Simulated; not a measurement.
Correlation energies of C$_{2}$H$_{6}$N$_{2}$Si (`C/N=C1\N[SiH2]1`) by basis set

```xyz
11

C     1.000   -1.249   -1.159
N     0.175   -0.065   -1.274
C    -0.306    0.408   -0.215
N    -0.304    0.134    1.148
Si   -1.213    1.568    0.860
H     2.054   -0.970   -1.044
H     0.728   -1.898   -0.314
H     0.920   -1.835   -2.076
H     0.259   -0.490    1.703
H    -0.640    2.874    1.266
H    -2.673    1.523    1.104
```

The species carries charge 0 and has multiplicity 1. The geometry is a stationary point of PBE0-D4/def2-TZVP. Frozen core, restricted reference. CBS rows extrapolate triple and quadruple zeta; past MP2 they add the triple-zeta difference.

```csv
basis,HF (Eh),MP2 corr.
def2-TZVPP,-477.07806,-0.85547
def2-QZVPP,-477.09603,-0.91378
```

Q: Estimate the CCSD correlation energy and the (T) correction in each basis where they were run (hartree).

A: 
| basis | CCSD corr. | (T) |
| --- | --- | --- |
| def2-TZVPP | -0.88816 | -0.04148 |
| CBS(def2) | -0.98965 | as TZ |

Wall-clock times of runs on this molecule (11 atoms): PBE0-D4/def2-TZVPP single point, 2.6 s; MP2/def2-QZVPP single point, 19 s; PBE0-D4/def2-TZVP relaxation, 60 s. They ran on 4 threads of Arm Neoverse V2. The hosts were shared, and the program was a development build.
